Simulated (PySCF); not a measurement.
B(F)(Cl)2(NH3) (BCl2FH3N), SMILES FB(Cl)Cl.N (of its parts, which are bonded in the computed structure), neutral, multiplicity 1. Atoms are numbered in the order given.

```xyz
8

B      0.2204     0.2323     0.0000
F      1.4235     0.8882     0.0000
Cl    -0.1152    -0.7101    -1.5525
Cl    -0.1152    -0.7101     1.5525
N     -0.9245     1.4233     0.0000
H     -1.8649     1.0023     0.0000
H     -0.8294     2.0117    -0.8427
H     -0.8294     2.0117     0.8427
```

Coordinates come from a PBE-D3(BJ)/def2-SVP optimisation.

All values below come from PySCF with PBE-D3(BJ)/def2-SVP.

Frequencies are harmonic and unscaled.

```csv
mode,ν (cm⁻¹),IR (km/mol),moving atoms (share of kinetic energy)
1,131,0.1,H 99 %
2,206,4.7,"Cl 62 %, F 15 %, N 14 %"
3,226,9.6,"N 34 %, Cl 26 %, H 24 %, F 15 %"
4,296,7.3,"Cl 32 %, F 23 %, H 21 %, N 14 %, B 10 %"
5,338,0.2,"F 45 %, Cl 45 %"
6,367,9.5,"F 35 %, N 29 %, Cl 23 %"
7,504,6.1,"Cl 36 %, N 27 %, F 18 %, H 11 %, B 8 %"
8,672,79.3,"H 38 %, B 37 %, Cl 13 %, N 11 %"
9,717,100.6,"B 67 %, H 16 %, N 12 %"
10,829,63.1,"H 51 %, B 17 %, N 16 %, F 15 %"
11,947,303.8,"B 50 %, H 37 %, N 11 %"
12,1172,256.5,"B 69 %, F 24 %"
13,1263,176.4,"H 82 %, N 18 %"
14,1538,28.7,H 95 %
15,1550,17.8,H 96 %
16,3350,9.9,H 98 %
17,3473,39.0,"H 92 %, N 8 %"
18,3492,59.1,"H 92 %, N 8 %"
```
